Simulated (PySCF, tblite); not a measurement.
Isomers of C5H7NSSi, one GFN2-xTB conformer each. Single-point energies are computed at PBE0/pcSseg-1 (PySCF, gas phase, no added dispersion term), electronic only.

| SMILES | GFN2-xTB relative energy (kJ/mol) |
| --- | --- |
| N#C[Si@@H]1C=CCCS1 | 174.7 |
| S[SiH2]c1ccccn1 | 0.0 |
| CS[SiH2]CC#CC#N | 238.7 |
| CC(=C=S)C[SiH2]C#N | 299.3 |
| N#CC[C@H]1[SiH2]C=CS1 | 210.2 |
| [H]/N=C\C#C[C@@H]1CS[SiH2]1 | 242.9 |

Conformers: `[N:1]#[C:2][Si@@H:3]1[CH:4]=[CH:5][CH2:6][CH2:7][S:8]1` with C2–Si3–C4–C5 -113°, C4–C5–C6–C7 29°, C5–C6–C7–S8 -69°, C6–C7–S8–Si3 64°; `[SH:1][SiH2:2][c:3]1[cH:4][cH:5][cH:6][cH:7][n:8]1` with H–S1–Si2–C3 0°, S1–Si2–C3–C4 180°; `[CH3:1][S:2][SiH2:3][CH2:4][C:5]#[C:6][C:7]#[N:8]` with C1–S2–Si3–C4 180°, S2–Si3–C4–C5 180°; `[CH3:1][C:2](=[C:3]=[S:4])[CH2:5][SiH2:6][C:7]#[N:8]` with C1–C2–C5–Si6 -85°, C2–C5–Si6–C7 175°; `[N:1]#[C:2][CH2:3][C@H:4]1[SiH2:5][CH:6]=[CH:7][S:8]1` with C2–C3–C4–Si5 64°.

Problem. What does PBE0/pcSseg-1 give for the same structures?

Solution. 
```json
{"SMILES": "S[SiH2]c1ccccn1", "PBE0/pcSseg-1 E (Eh)": "-936.58611", "PBE0/pcSseg-1 (kJ/mol)": "0.0", "GFN2-xTB (kJ/mol)": "0.0", "point group": "Cs"}
{"SMILES": "N#C[Si@@H]1C=CCCS1", "PBE0/pcSseg-1 E (Eh)": "-936.57150", "PBE0/pcSseg-1 (kJ/mol)": "38.4", "GFN2-xTB (kJ/mol)": "174.7", "point group": "C1"}
{"SMILES": "N#CC[C@H]1[SiH2]C=CS1", "PBE0/pcSseg-1 E (Eh)": "-936.52899", "PBE0/pcSseg-1 (kJ/mol)": "150.0", "GFN2-xTB (kJ/mol)": "210.2", "point group": "C1"}
{"SMILES": "CC(=C=S)C[SiH2]C#N", "PBE0/pcSseg-1 E (Eh)": "-936.50857", "PBE0/pcSseg-1 (kJ/mol)": "203.6", "GFN2-xTB (kJ/mol)": "299.3", "point group": "C1"}
{"SMILES": "CS[SiH2]CC#CC#N", "PBE0/pcSseg-1 E (Eh)": "-936.50522", "PBE0/pcSseg-1 (kJ/mol)": "212.4", "GFN2-xTB (kJ/mol)": "238.7", "point group": "Cs"}
{"SMILES": "[H]/N=C\\C#C[C@@H]1CS[SiH2]1", "PBE0/pcSseg-1 E (Eh)": "-936.48219", "PBE0/pcSseg-1 (kJ/mol)": "272.8", "GFN2-xTB (kJ/mol)": "242.9", "point group": "C1"}
```

Both levels put the same isomer lowest; measured from each level's own lowest isomer, the values differ by up to 136.3 kJ/mol (N#C[Si@@H]1C=CCCS1: 174.7 against 38.4). As drawn, the lowest has an aromatic ring and an S–H bond, which the highest lacks; the highest has a four-membered ring, a C≡C bond and a C=N bond, which the lowest lacks. Neighbours about 10 kJ/mol apart or less (CC(=C=S)C[SiH2]C#N and CS[SiH2]CC#CC#N) can change places with a better method, another conformer or zero-point energy.

Problem. Which frontier levels, dipoles and rotational constants go with these structures?

Solution. 
```json
{"SMILES": "S[SiH2]c1ccccn1", "HOMO (eV, PBE0/pcSseg-1)": "-6.95", "LUMO (eV)": "-1.29", "dipole (D)": "4.58", "A, B, C (MHz)": "3555, 874.1, 707.3"}
{"SMILES": "N#C[Si@@H]1C=CCCS1", "HOMO (eV, PBE0/pcSseg-1)": "-7.33", "LUMO (eV)": "-1.06", "dipole (D)": "4.67", "A, B, C (MHz)": "2114, 1177, 956.5"}
{"SMILES": "N#CC[C@H]1[SiH2]C=CS1", "HOMO (eV, PBE0/pcSseg-1)": "-6.67", "LUMO (eV)": "-0.70", "dipole (D)": "3.26", "A, B, C (MHz)": "2658, 1047, 802.5"}
{"SMILES": "CC(=C=S)C[SiH2]C#N", "HOMO (eV, PBE0/pcSseg-1)": "-6.36", "LUMO (eV)": "-2.37", "dipole (D)": "3.36", "A, B, C (MHz)": "2878, 579.2, 517.3"}
{"SMILES": "CS[SiH2]CC#CC#N", "HOMO (eV, PBE0/pcSseg-1)": "-7.30", "LUMO (eV)": "-1.20", "dipole (D)": "5.26", "A, B, C (MHz)": "7089, 416.3, 396.9"}
{"SMILES": "[H]/N=C\\C#C[C@@H]1CS[SiH2]1", "HOMO (eV, PBE0/pcSseg-1)": "-7.13", "LUMO (eV)": "-1.32", "dipole (D)": "2.37", "A, B, C (MHz)": "4072, 592.7, 550.8"}
```

Problem. What happens when harmonic zero-point energies from GFN2-xTB frequencies are added?

Solution. 
| SMILES | ZPE (kJ/mol) | electronic (kJ/mol) | with ZPE (kJ/mol) |
| --- | --- | --- | --- |
| S[SiH2]c1ccccn1 | 266.4 | 0.0 | 0.0 |
| N#C[Si@@H]1C=CCCS1 | 278.6 | 38.4 | 50.6 |
| N#CC[C@H]1[SiH2]C=CS1 | 268.8 | 150.0 | 152.3 |
| CC(=C=S)C[SiH2]C#N | 263.9 | 203.6 | 201.1 |
| CS[SiH2]CC#CC#N | 261.8 | 212.4 | 207.8 |
| [H]/N=C\C#C[C@@H]1CS[SiH2]1 | 268.5 | 272.8 | 275.0 |

The zero-point energies span 16.8 kJ/mol. The order is unchanged.

Wall times with 15 atoms in the input: PBE0/pcSseg-1 NMR shielding in PySCF (6 runs), 31 to 67 s each. They ran on one thread of Arm Neoverse N1 or Arm Neoverse V1. The hosts were shared with other jobs.
